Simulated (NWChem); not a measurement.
Molecule: GaH3OF2; SMILES of its parts O.[F][GaH][F]

```xyz
7

Ga    -0.2901     0.0004    -0.3370
H     -0.7770     0.0012    -1.8108
F     -0.3092    -1.4607     0.6788
F     -0.3044     1.4616     0.6788
O      1.8216    -0.0031    -0.0976
H      1.8612    -0.7824     0.4927
H      1.8638     0.7760     0.4927
```
Atoms are numbered in this order, from 1.

Results from NWChem. Coordinates come from a B3LYP/6-31G* (spherical d) optimisation. GIAO values for the isolated, static molecule; σ is the absolute isotropic shielding, δ = σ(reference) − σ with the isolated reference molecule computed at the same levels (19F: trichlorofluoromethane, 1H: tetramethylsilane, 17O: water).

Problem. What does the run give for KT2/pcSseg-1? Quantities: σ Ga1 (ppm); δ H2 (ppm); δ F3 (ppm); δ O5 (ppm); δ H6 (ppm).

Solution. The σ Ga1 (ppm) is 1584.5 and the δ H2 (ppm) comes out as 5.30. The δ F3 (ppm) comes out as -189.0, the δ O5 (ppm) comes out as 61.8 and the δ H6 (ppm) is 3.18.
